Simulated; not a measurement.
Coulomb parameter of the 5f shell of the mendelevium ion Md2+ in the model configuration [Rn] 5f11.5 6d1.5, as a second difference U = [E(n + 1) + E(n - 1) - 2 E(n)] / (1)^2 with all orbitals relaxed. "Bare": the charge of the atom changes with n. "Screened": the 6d shell takes up the change at fixed total charge, which measures U(5f,5f) + U(6d,6d) - 2 U(5f,6d). Calculated with a radial shooting solver on a logarithmic mesh with Libxc functionals: scalar-relativistic Kohn-Sham, SCAN, spin-unpolarised, spherical densities, finite nucleus; meta-GGA in the generalised Kohn-Sham scheme; Fermi nuclear charge, rms radius 5.89 fm (estimated from 0.836 A^(1/3) + 0.57 fm).

case             configuration  E - E(n) (eV)
start        [Rn] 5f11.5 6d1.5          0.000
bare +1      [Rn] 5f12.5 6d1.5        -20.508
bare -1      [Rn] 5f10.5 6d1.5         35.422
screened +1  [Rn] 5f12.5 6d0.5        -10.655
screened -1  [Rn] 5f10.5 6d2.5         13.974

U(bare) = 14.914 eV, U(screened by 6d) = 3.319 eV, against the Slater integral F0(5f,5f) = 24.191 eV with frozen orbitals.

Run times: 5 timed runs behind this took 0.28 to 0.3 s of wall time each (median 0.29 s), on one thread (processor not recorded).
